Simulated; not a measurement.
Nudged elastic band run: F2GeH2

Input:

```yaml
crystal:
  periodic: [false, false, false]
  atoms:
    - { symbol: Ge, position_ang: [0.203016, -0.056665, 0.240097] }
    - { symbol: H, position_ang: [0.21071, 0.063896, 1.767697] }
    - { symbol: F, position_ang: [1.851161, -0.012953, -0.305497] }
    - { symbol: F, position_ang: [-0.533442, 1.378168, -0.404122] }
    - { symbol: H, position_ang: [-0.476745, -1.266347, -0.410274] }
basis:
  gaussian: { orbitals: def2-SVP }
hamiltonian:
  xc: b3lyp
neb:
  order_check: false
  images: 7
  f_tol: 0.05
  max_iterations: 60
  final_atoms:
    - { symbol: Ge, position_ang: [-0.62305126, -0.64374702, 0.63208794] }
    - { symbol: H, position_ang: [1.12420062, 0.79964224, 0.35078205] }
    - { symbol: F, position_ang: [1.59741541, 0.00583696, 0.62468287] }
    - { symbol: F, position_ang: [-0.43262577, 1.13134014, 0.15017173] }
    - { symbol: H, position_ang: [-0.411239, -1.18697333, -0.86982359] }
  initial_path:
    images:
      - { positions_ang: [[0.203016, -0.056665, 0.240097], [0.21071, 0.063896, 1.767697], [1.851161, -0.012953, -0.305497], [-0.533442, 1.378168, -0.404122], [-0.476745, -1.266347, -0.410274]] }
      - { positions_ang: [[0.15217455, -0.04252695, 0.18020002], [0.39980875, 0.04816277, 1.69045242], [1.84137865, -0.00970071, -0.10403171], [-0.59822094, 1.37623403, -0.44271044], [-0.54044101, -1.26607015, -0.43600929]] }
      - { positions_ang: [[0.10133309, -0.0283889, 0.12030305], [0.5889075, 0.03242954, 1.61320784], [1.8315963, -0.00644842, 0.09743358], [-0.66299988, 1.37430007, -0.48129888], [-0.60413702, -1.26579329, -0.46174459]] }
      - { positions_ang: [[0.05049164, -0.01425084, 0.06040607], [0.77800626, 0.0166963, 1.53596325], [1.82181395, -0.00319612, 0.29889887], [-0.72777881, 1.3723661, -0.51988731], [-0.66783303, -1.26551644, -0.48747988]] }
      - { positions_ang: [[-0.00034982, -0.00011279, 0.00050909], [0.96710501, 0.00096307, 1.45871867], [1.8120316, 5.617e-05, 0.50036416], [-0.79255775, 1.37043213, -0.55847575], [-0.73152904, -1.26523958, -0.51321517]] }
      - { positions_ang: [[-0.15602518, -0.16102135, 0.1584038], [1.00637891, 0.20063287, 1.18173452], [1.75837755, 0.00150137, 0.53144384], [-0.70257475, 1.31065913, -0.38131388], [-0.65145653, -1.24567302, -0.60236728]] }
      - { positions_ang: [[-0.31170054, -0.3219299, 0.31629852], [1.04565281, 0.40030266, 0.90475036], [1.7047235, 0.00294657, 0.56252352], [-0.61259176, 1.25088614, -0.20415201], [-0.57138402, -1.22610645, -0.69151938]] }
      - { positions_ang: [[-0.4673759, -0.48283846, 0.47419323], [1.08492672, 0.59997245, 0.6277662], [1.65106946, 0.00439176, 0.5936032], [-0.52260876, 1.19111314, -0.02699014], [-0.49131151, -1.20653989, -0.78067149]] }
      - { positions_ang: [[-0.62305126, -0.64374702, 0.63208794], [1.12420062, 0.79964224, 0.35078205], [1.59741541, 0.00583696, 0.62468287], [-0.43262577, 1.13134014, 0.15017173], [-0.411239, -1.18697333, -0.86982359]] }
```

Command:

```bash
$ dft run input.yaml --threads 1 --pin off --max-ram 2048MiB --backend cpu --events-out ev --progress --plain --runs-dir out
```

Output, in part (warnings, iteration lines, the closing report on the highest movable image, with atoms numbered from 0):

```
NEB end point (image 0): max|allowed force component| = 2.321e-2 eV/Å (the criterion of neb.relax_end_points is 1.000e-2)
NEB end point (image 8): max|allowed force component| = 1.711e-2 eV/Å (the criterion of neb.relax_end_points is 1.000e-2)
NEB iter   1: max|band force component| = 8.723e0 eV/Å  barrier→ = 4.1534 eV  barrier← = 2.8809 eV  Δτ_max = 0.1942 Å  (218 SCF iters)
NEB iter   2: max|band force component| = 2.194e0 eV/Å  barrier→ = 2.7428 eV  barrier← = 1.4703 eV  Δτ_max = 0.1907 Å  (209 SCF iters)
NEB iter   3: max|band force component| = 1.421e0 eV/Å  barrier→ = 2.5571 eV  barrier← = 1.2846 eV  Δτ_max = 0.1937 Å  (197 SCF iters)
NEB iter   4: max|band force component| = 1.301e0 eV/Å  barrier→ = 2.6686 eV  barrier← = 1.3960 eV  Δτ_max = 0.1972 Å  (201 SCF iters)
NEB iter   5: max|band force component| = 2.915e0 eV/Å  barrier→ = 2.7393 eV  barrier← = 1.4667 eV  Δτ_max = 0.0989 Å  (203 SCF iters)
NEB iter   6: max|band force component| = 2.476e0 eV/Å  barrier→ = 2.7255 eV  barrier← = 1.4530 eV  Δτ_max = 0.1028 Å  (184 SCF iters)
NEB iter   7: max|band force component| = 1.050e0 eV/Å  barrier→ = 2.6101 eV  barrier← = 1.3376 eV  Δτ_max = 0.1553 Å  (188 SCF iters)
NEB iter   8: max|band force component| = 7.293e-1 eV/Å  barrier→ = 2.4317 eV  barrier← = 1.1591 eV  Δτ_max = 0.0549 Å  (193 SCF iters)
NEB iter   9: max|band force component| = 5.970e-1 eV/Å  barrier→ = 2.3286 eV  barrier← = 1.0561 eV  Δτ_max = 0.0382 Å  (188 SCF iters)
NEB iter  10: max|band force component| = 1.472e0 eV/Å  barrier→ = 2.3083 eV  barrier← = 1.0357 eV  CI = image 3  Δτ_max = 0.1409 Å  (187 SCF iters)
NEB iter  11: max|band force component| = 1.323e0 eV/Å  barrier→ = 2.6566 eV  barrier← = 1.3840 eV  CI = image 3  Δτ_max = 0.0608 Å  (192 SCF iters)
NEB iter  12: max|band force component| = 5.537e-1 eV/Å  barrier→ = 2.5750 eV  barrier← = 1.3024 eV  CI = image 3  Δτ_max = 0.0390 Å  (190 SCF iters)
NEB iter  13: max|band force component| = 1.957e-1 eV/Å  barrier→ = 2.5721 eV  barrier← = 1.2996 eV  CI = image 3  Δτ_max = 0.0140 Å  (183 SCF iters)
NEB iter  14: max|band force component| = 4.263e-2 eV/Å  barrier→ = 2.5731 eV  barrier← = 1.3006 eV  CI = image 3  Δτ_max = 0.0000 Å  (354 SCF iters)
Total energy: -61973.45160077 eV, -2277.4823392139 hartree
Atom 0 at    -0.240252    -0.092028     0.337318 Å, force     0.008825     0.020753     0.024419 eV/Å
Atom 1 at     0.980067     0.065138     1.418982 Å, force    -0.035969    -0.016391    -0.020634 eV/Å
Atom 2 at     1.759161     0.010117     0.374594 Å, force     0.040226    -0.001221    -0.001080 eV/Å
Atom 3 at    -0.682263     1.344454    -0.554325 Å, force    -0.013563     0.001127    -0.005496 eV/Å
Atom 4 at    -0.562013    -1.221583    -0.688668 Å, force     0.000481    -0.004267     0.002791 eV/Å
Dipole moment:    -0.231755    -0.350127     0.281353 e Å
```

The run converged. A vibrational analysis at the climbing image gives one clearly imaginary mode, 1303i cm⁻¹: a first-order saddle point. The orbitals stay closed-shell, which can raise the energy where a bond breaks towards radicals; this wasn't checked here.

Final band (atoms are numbered from 1 in the order of the input):

```tsv
image	path coordinate (Å)	energy (eV)	Ge1–H2 (Å)	Ge1–F3 (Å)	H2–F3 (Å)
0	0.00	0.00	1.53	1.74	2.64
1	0.42	0.34	1.52	1.74	2.24
2	0.85	1.54	1.53	1.82	1.76
3	1.27	2.57	1.64	2.00	1.30
4	1.79	1.73	2.16	2.32	0.95
5	2.31	1.56	2.73	2.40	0.93
6	2.83	1.52	2.81	2.42	0.93
7	3.35	1.40	2.64	2.41	0.94
8	3.87	1.27	2.28	2.31	0.96
```

The run took 3.3 min on 1 thread of Arm Neoverse V1, on a shared host, peak memory 0.14 GiB.
